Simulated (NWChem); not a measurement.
|  | SMILES | formula | geometry optimised at |
|---|---|---|---|
| A | S[Si]I | SiHSI, singlet | PBE0/def2-SVP |
| B | [AlH2][Cl] | AlH2Cl | PBE-D3(BJ)/def2-SVP |
| C | B | BH3 | PBE-D3(BJ)/def2-SVP |
| D | [Ge]([I])[SiH3] | GeSiH3I, singlet | PBE0/def2-SVP |

Task: Rank by vertical ionisation energy (ΔSCF), lowest first, as NWChem gives it at PBE/def2-SVPD; def2 core potentials past Kr. Flexible species stand in one conformer each, which need not be the lowest.

Result: D (8.16 eV), A (8.81 eV), B (10.55 eV), C (12.82 eV)
